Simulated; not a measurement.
Results of a calculation; reference values are marked as such.
Species: Kr V. Configuration: [Ar] 3d10 4s1 4p2 4d1 (not the ground configuration). Code: a radial shooting solver on a logarithmic mesh with Libxc functionals. Model: scalar-relativistic Kohn-Sham, revPBE, spin-polarised, spherical densities, finite nucleus; open shells are filled with parallel spins first; Fermi nuclear charge, rms radius 4.1884 fm.

X-ray form factor f0, the Fourier transform of the density (f0(0) = 32):

| sin(theta)/lambda (1/angstrom) | f0 (electrons) |
|---|---|
| 0.05 | 31.655 |
| 0.1 | 30.696 |
| 0.15 | 29.310 |
| 0.2 | 27.711 |
| 0.25 | 26.067 |
| 0.3 | 24.475 |
| 0.4 | 21.566 |
| 0.5 | 18.975 |
| 0.6 | 16.619 |
| 0.8 | 12.616 |
| 1 | 9.739 |
| 1.25 | 7.570 |
| 1.5 | 6.386 |
| 2 | 5.055 |

Timing: the run behind this took 0.24 s on one thread (processor not recorded).
